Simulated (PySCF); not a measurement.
PySCF input:

```python
from pyscf import gto, scf, dft

mol = gto.M(
    atom='''
    Si   -0.00000000   -0.00000000   -0.10196874
    H     0.00000000    0.00000000    1.42756239
    ''',
    basis='def2-tzvpd',
    charge=1,
    spin=0,
    verbose=4,
)

mf = dft.RKS(mol, xc='m062x').density_fit(auxbasis='def2-universal-jkfit')
mf.grids.level = 4
mf.conv_tol = 1e-9
mf.max_cycle = 100
mf.max_memory = 1500
mf.kernel()
if not mf.converged:
    mf = mf.newton()
    mf.kernel(mf.make_rdm1())
mf.analyze()
```

Question: Which total energy does the run end on?

Answer: -289.67828 Eh (M06-2X/def2-TZVPD).

This state (charge 1, singlet) is run at the relaxed geometry of the species with charge 0 and multiplicity 2.
